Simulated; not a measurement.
Two isomers of CH5FOSi2: A = `F[SiH]1C[SiH2]O1`, B = `O[Si]1(F)C[SiH2]1`.

Gas-phase electronic energies from the program, PBE0-D4/def2-TZVP geometries. CCSD(T)/CBS adds triple-zeta CCSD(T) − MP2 to the extrapolated MP2 energy (def2 sets, frozen cores). Functionals use def2-TZVPP. B3LYP here is the variant with VWN-RPA as its local correlation; programs differ in this. One conformer a species, not always the lowest.

Question: Which is lower in electronic energy at CCSD(T)/CBS, and by how much? (Best estimate.)

Answer: Computed: A, by 215.3 kJ/mol.

Question: Give E(B) − E(A) in kJ/mol with PBE-D4, HF/def2-TZVPP, B3LYP-D4, CCSD(T)/def2-TZVPP, ωB97M-V, r2SCAN-D4, B3LYP. (An estimate is asked.)

Answer: the program gave: PBE-D4 185.4, HF/def2-TZVPP 236.9, B3LYP-D4 207.0, CCSD(T)/def2-TZVPP 214.5, ωB97M-V 216.3, r2SCAN-D4 205.2, B3LYP 205.7. None reverses the order clearly.

Largest T1 diagnostic: 0.013.

In def2-TZVPP, CCSD(T) changes the Hartree–Fock value by −22.4 kJ/mol (the triples alone add −3.7 kJ/mol) and MP2 changes it by −13.7 kJ/mol. From PBE to PBE0 (25 % exact exchange), in def2-TZVPP and without D4, E(B) − E(A) moves by +13.1 kJ/mol.

Wall times of runs on species here (10 atoms): PBE-D4/def2-TZVPP single point (2 runs), 1.9 to 2.8 s each; CCSD(T)/def2-TZVPP single point (2 runs), 92 s to 2.7 min each. They ran on 4 threads of Arm Neoverse V1 or Arm Neoverse V2. The hosts were shared with other jobs. The program was a development build.
